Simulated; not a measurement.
## Reading a saddle point

A first-order saddle point of CH$_{7}$GeNO, closed shell, PBE0-D4/def2-TZVP, with one imaginary mode of 344i cm⁻¹:

```xyz
11
angstrom
Ge 0.0455 1.1242 0.5208
O 1.9713 0.3861 0.2698
N -0.2788 -0.1410 -0.6355
C -1.2497 -1.1913 -0.4377
H 1.3618 -0.1928 -0.3623
H -0.2602 1.0581 2.0360
H 0.3874 2.5584 0.0742
H 2.5894 0.9168 -0.2480
H -2.2229 -0.9495 -0.8860
H -0.9017 -2.0997 -0.9427
H -1.4420 -1.4692 0.6112
```

Computed with an electronic-structure code (basis: def2-TZVPP and def2-QZVPP); correlated methods freeze the cores. Filled d shells of the heavier atoms are correlated. The def2 sets are not built for correlating such inner shells, so the correlated values are less sure here. Extrapolation: Hartree–Fock as exp(−7.88 √X), correlation as X^−2.97.

Task: Which contacts change along the imaginary mode, and what lies on either side? (A judgement: the text doesn't fix the answer.)

Result: By the calculation: The step is CH₇GeNO ([CH3][NH][GeH2][OH]) → CH₅GeN ([CH3][N][GeH2]) + H₂O, with the molecules in contact on both sides. Shortening one way: O2–H5; lengthening the same way: Ge1–O2, N3–H5.
| pair | one side (Å) | saddle (Å) | other side (Å) |
| --- | --- | --- | --- |
| O2–H5 | 3.20 | 1.05 | 0.97 |
| Ge1–O2 | 1.78 | 2.08 | 2.44 |
| N3–H5 | 1.01 | 1.66 | 2.55 |

Task: Which side is lower, and how far does the saddle lie above each? (To be estimated.)

Result: Computed: The side with Ge1–O2, N3–H5 short is lower by 54.23 kcal/mol; the saddle lies 58.40 kcal/mol above it and 4.17 kcal/mol above the other (CCSD(T) at an estimated basis limit (MP2 extrapolated from triple and quadruple zeta, plus CCSD(T) − MP2 in triple zeta); electronic energies).

The T1 diagnostic stays at or below 0.017.

Labels in which every atom is bracketed show which atoms are joined, not bond orders.

For scale, one of the runs: CCSD(T)/def2-TZVPP, 239 basis functions, launched by `dft run in.yaml --threads 8 --pin off --events-out ev --progress --plain --max-ram 19148MiB`. Hardware: 8 CPU threads of an Arm Neoverse V1, shared host. Wall time 120 s; peak host memory 4.8 GiB.
